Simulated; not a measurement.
Stretching the Sn1–H2 bond in H4Sn (SMILES [SnH4]) (multiplicity 1 held, fragments rigid). Energies count from the point at 1.709 Å.
Geometry at that point (charge 0, multiplicity 1):
| atom | x (Å) | y (Å) | z (Å) |
|---|---|---|---|
| Sn | 0.0000 | 0.0000 | 0.0000 |
| H | 1.3017 | 0.6999 | -0.8572 |
| H | 0.6024 | -0.8591 | 1.3484 |
| H | -1.0572 | 1.2310 | 0.5349 |
| H | -0.8469 | -1.0719 | -1.0261 |

R- and RO- levels are restricted; in cc, def2 and unpolarised 6-31G sets they are followed outwards from rest. U- levels take the lowest unrestricted solution at each point, which mixes spins at long bonds. Active spaces are followed from a long bond inwards. Levels need not reach the same state.

Frozen-core correlation. Filled d and f shells under p-block atoms count as core.

Programs: an electronic-structure code with Gaussian orbitals.  In def2 rows elements past Kr take small-core potentials, without spin–orbit coupling.

| level | energy at R = 5.467 Å (kcal/mol) |
|---|---|
| U-HF/def2-SVP | 59.80 |
| U-MP2/def2-SVP | 72.24 |
| R-SCS-MP2/def2-SVP | [?] |
| U-CCSD/def2-SVP | 75.08 |
| R-CCSD(T)/def2-SVP | 68.54 |
| U-CCSD(T)/def2-SVP | 75.21 |
| R-CCSDT/def2-SVP | 75.75 |
| R-CCSDT(Q)/def2-SVP | 75.06 |
| FIC-MRCISD+Q on CASSCF(2,2)/def2-SVP | 75.58 |

At this long bond R-CCSD(T) (68.54) falls well below U-CCSD(T) (75.21) and FIC-MRCISD+Q (75.58) because its perturbative triples break down on a closed-shell reference: this is a failure of the method, not the bond's true energy.

Problem. What belongs in the gaps?

Solution. 
- R-SCS-MP2/def2-SVP, energy at R = 5.467 Å (kcal/mol): 90.47. Restricted perturbation theory also fails at this long bond, so this is not the bond's true energy either.

Doubts at one or more of the structures used: a spin-contaminated determinant (U-HF/def2-SVP, U-MP2/def2-SVP, U-CCSD/def2-SVP, U-CCSD(T)/def2-SVP); a restricted determinant that unrestricted orbitals would lower (R-SCS-MP2/def2-SVP, R-CCSD(T)/def2-SVP, R-CCSDT/def2-SVP, R-CCSDT(Q)/def2-SVP); other coupled-cluster roots lie near (R-CCSD(T)/def2-SVP, R-CCSDT/def2-SVP, R-CCSDT(Q)/def2-SVP); T1 above 0.05 (R-CCSD(T)/def2-SVP, R-CCSDT/def2-SVP, R-CCSDT(Q)/def2-SVP).
